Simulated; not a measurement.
A made-up structure of C$_{3}$H$_{3}$B, singlet:

```xyz
7
angstrom
B -1.2206 1.0985 -0.4760
C -0.3452 0.5234 0.4344
C 0.5579 -0.5241 0.1588
C 1.3299 -1.4188 -0.0748
H -1.9741 1.6095 -1.2171
H -0.9017 0.2420 -1.1740
H 2.0127 -2.2087 -0.2776
```

It is relaxed with PBE-D4/def2-SVP and then PBE0-D4/def2-TZVP. Atoms count as bonded within 1.22 times the sum of their covalent radii (H–H: 0.88 Å). The end point is not checked to be a true minimum.

Task: Does its bonding change? (Judge from chemistry; the calculation decides.)

Result: By the calculation: Yes. Formed: C2–H6; broken: B1–H6.

Where it ends: The first stage lowers the energy by 2.20 eV in 18 steps. It ends as C₃H₃B ([BH][CH][C][CH]):
B1  (-1.150, 1.235, -0.398)
C2  (-0.666, 0.014, -0.847)
C3  (0.442, -0.678, -0.316)
C4  (1.389, -1.271, 0.136)
H5  (-1.588, 2.265, -0.047)
H6  (-1.192, -0.447, -1.687)
H7  (2.223, -1.797, 0.533)
(Å)

Labels in which every atom is bracketed show which atoms are joined, not bond orders.

For scale, one of the runs: PBE0-D4/def2-TZVP relaxation, 142 basis functions, launched by `dft run in.yaml --threads 2 --pin off --events-out ev --progress --plain --max-ram 4352MiB`. The run took about 37 s on 2 CPU threads of an Intel Xeon Platinum 8259CL (shared host).
